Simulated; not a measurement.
Intended: C3H10BO3 (SMILES COB(OC)[OH+]C), charge +1, singlet, at a GFN2-xTB geometry, the program with CCSD/STO-3G.

The input:
Input:
```yaml
crystal:
  periodic: [false, false, false]
  atoms:
    - {symbol: C, position_ang: [0.15683431, 2.53425652, -0.34785853]}
    - {symbol: O, position_ang: [-0.53708415, 1.31730493, -0.09618469]}
    - {symbol: B, position_ang: [-0.12483788, 0.08001048, 0.00055359]}
    - {symbol: O, position_ang: [-0.80250431, -1.02543469, 0.18071736]}
    - {symbol: C, position_ang: [-2.22288310, -1.16389613, 0.26844763]}
    - {symbol: O, position_ang: [1.38032908, -0.19975549, -0.13585076]}
    - {symbol: C, position_ang: [1.90550999, -1.52900677, 0.09327589]}
    - {symbol: H, position_ang: [0.84460794, 2.42826681, -1.18766603]}
    - {symbol: H, position_ang: [0.69494662, 2.85168721, 0.54740565]}
    - {symbol: H, position_ang: [-0.59875153, 3.27995768, -0.59103949]}
    - {symbol: H, position_ang: [-2.71528689, -0.19472882, 0.22236326]}
    - {symbol: H, position_ang: [-2.44643146, -1.65871481, 1.21278740]}
    - {symbol: H, position_ang: [-2.54765464, -1.79182191, -0.56050416]}
    - {symbol: H, position_ang: [1.94869990, 0.47036884, 0.27633700]}
    - {symbol: H, position_ang: [2.91138608, -1.57342308, -0.32151260]}
    - {symbol: H, position_ang: [1.91459255, -1.77025310, 1.15555638]}
    - {symbol: H, position_ang: [1.25538843, -2.22643081, -0.42914037]}
basis:
  gaussian:
  orbitals: STO-3G
total_charge: 1
magnetization: {spin_polarized: false}
correlation: {method: ccsd}
```

What the program printed (banner, timings and long lists left out):

```
Error: YAML parse error: error: line 22 column 11: `gaussian:` is empty; name the basis at `orbitals`, or remove the key
  --> <input>:22:11
   |
20 |     - {symbol: H, position_ang: [1.25538843, -2.22643081, -0.42914037]}
21 | basis:
22 |   gaussian:
   |           ^ `gaussian:` is empty; name the basis at `orbitals`, or remove the key
23 |   orbitals: STO-3G
24 | total_charge: 1
   |
```

Q: What went wrong, and how is it mended?

A: The block under gaussian lost its indent. The program stops before any SCF cycle: `Error: YAML parse error: error: line 22 column 11: 'gaussian:' is empty; name the basis at 'orbitals', or remove the key`. Mend: indent orbitals under gaussian.
```diff
   gaussian:
-  orbitals: STO-3G
+    orbitals: STO-3G
 total_charge: 1
```
The mended run converges to -364.33034 Eh.
